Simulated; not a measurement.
Consider the ligand exchange at a Ga–N bond: `CC[N](C)[GaH][Cl]` + H₂S → `[SH][GaH][Cl]` + `CCNC`.

Gas-phase electronic energies from the program, PBE0-D4/def2-TZVP geometries. CCSD(T)/CBS adds triple-zeta CCSD(T) − MP2 to the extrapolated MP2 energy (def2 sets, frozen cores). This one scheme is used for every species. Functionals use def2-TZVPP. For Ga outer-core shells are correlated without core-valence functions, which leaves a few kJ/mol of doubt a bond. Scalar relativity is left out up to krypton. Each species was taken in one conformer, which may not be the lowest.

```csv
level,ΔE (kJ/mol),difference from CCSD(T)/CBS
r2SCAN-D4,-48.7,-9.4
PBE0-D4,-51.1,-11.8
PBE0,-57.6,-18.3
HF/def2-TZVPP,-65.6,-26.3
SCS-MP2/def2-TZVPP,-38.2,1.1
CCSD/def2-TZVPP,-40.8,-1.5
MP2/def2-QZVPP,-36.7,2.6
SCS-MP2/def2-QZVPP,-39.1,0.2
HF/CBS(def2),-64.1,-24.8
CCSD/CBS(def2),-42.5,-3.2
CCSD(T)/CBS,-39.3,0
```

Largest T1 diagnostic among the species: 0.013.

The D4 term adds +11.2 kJ/mol with B3LYP and +6.5 kJ/mol with PBE0; it sums over pairs of atoms, weighted by their polarisabilities, and B3LYP, whose exchange is more repulsive, gets the larger term. From PBE to PBE0 (25 % exact exchange), in def2-TZVPP and without D4, ΔE moves by −3.5 kJ/mol.

B3LYP here is the variant with VWN-RPA as its local correlation; programs differ in this.

CCSD(T)/CBS has its own doubt, a few kJ/mol and more with outer-core shells, so smaller differences from it don't rank the levels.

Wall-clock times of runs on species here (3 to 15 atoms): PBE0-D4/def2-TZVPP single point (4 runs), 0.25 to 11 s each on 2 to 4 threads, plus one NVIDIA H100 GPU for one of the runs; PBE0-D4/def2-TZVP vibrational analysis (3 runs), 2.9 s to 2 min each on 2 to 4 threads. The processor was AMD EPYC 7R13 (where recorded). Some hosts and some GPUs were shared, and the program was a development build.
